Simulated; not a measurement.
Polarisability of neutral plutonium, [Rn] 5f6 7s2, at imaginary frequency. All-electron calculation, scalar-relativistic Kohn-Sham, exchange-only LDA, spin-polarised, spherical densities, finite nucleus; open shells are filled with parallel spins first (spin-orbit coupling, left out, can overturn this in heavy ions); Fermi nuclear charge, rms radius 5.8948 fm. Program: a radial shooting solver on a logarithmic mesh with Libxc functionals. Response by self-consistent Sternheimer equations with the Hartree and adiabatic exchange-only LDA kernel, the relativistic mass of each level held fixed and spin-orbit coupling left out.

w (hartree),alpha1(iw) (bohr^3)
0.00266,162.6
0.0143,160.2
0.0360,148.2
0.0697,121.0
0.118,85.30
0.186,54.21
0.280,33.35
0.413,20.89
0.605,13.49
0.892,8.732
1.35,5.402
2.12,3.032
3.59,1.457
6.94,0.5344
17.5,0.1178

Static values: alpha1 = 162.7 bohr^3 (24.11 angstrom^3; uncoupled 359.7). Recommended static value: 132 bohr^3 (Schwerdtfeger and Nagle, 2023 table).

Time and hardware: the run behind this needed 2.7 s of wall time on one thread (processor not recorded).
